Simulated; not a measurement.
One change: `C=C[CH2][Ge]([F])([F])[CH2]C=C` becomes `C=C[CH2][GeH]([F])[F]`.

PBE0-D4/def2-TZVP geometries, multiplicity 1. Each molecule was computed in one conformer, which needn't be the lowest.

Scalar relativity is left out up to krypton.

```tsv
property	`C=C[CH2][Ge]([F])([F])[CH2]C=C`
size of the dipole moment (B3LYP/def2-TZVPP) / D	3.11
HOMO–LUMO gap (PBE/def2-TZVPP) / eV	4.74
LUMO energy (B3LYP/def2-TZVPP) / eV	-0.75
HOMO–LUMO gap (PBE0/def2-TZVPP) / eV	6.84
LUMO energy (ωB97M-V/def2-TZVPP) / eV	1.56
LUMO energy (PBE0/def2-TZVPP) / eV	-0.49
```

Q: What does the change do to each property? (Estimate.)

A: the program gave:
```csv
property,`C=C[CH2][GeH]([F])[F]`,shift
size of the dipole moment (B3LYP/def2-TZVPP) / D,2.97,-0.14
HOMO–LUMO gap (PBE/def2-TZVPP) / eV,5.13,0.39
LUMO energy (B3LYP/def2-TZVPP) / eV,-0.72,0.03
HOMO–LUMO gap (PBE0/def2-TZVPP) / eV,7.23,0.39
LUMO energy (ωB97M-V/def2-TZVPP) / eV,1.57,0.01
LUMO energy (PBE0/def2-TZVPP) / eV,-0.48,0.01
```

Dipoles are sizes alone; their direction can turn.

Positive LUMOs are unbound, so they and the gaps depend on the basis.

B3LYP here is the variant with VWN-RPA as its local correlation; programs differ in this.

Wall-clock times of runs on species here (12 to 19 atoms): PBE0-D4/def2-TZVPP single point (2 runs), 2.3 to 2.6 s each on one NVIDIA H100 GPU, with 3 to 4 threads; PBE0-D4/def2-TZVP vibrational analysis, 2.4 min on one NVIDIA H100 GPU, with 3 threads. The processor was AMD EPYC 7R13 (where recorded). Some hosts and some GPUs were shared, and the program was a development build.
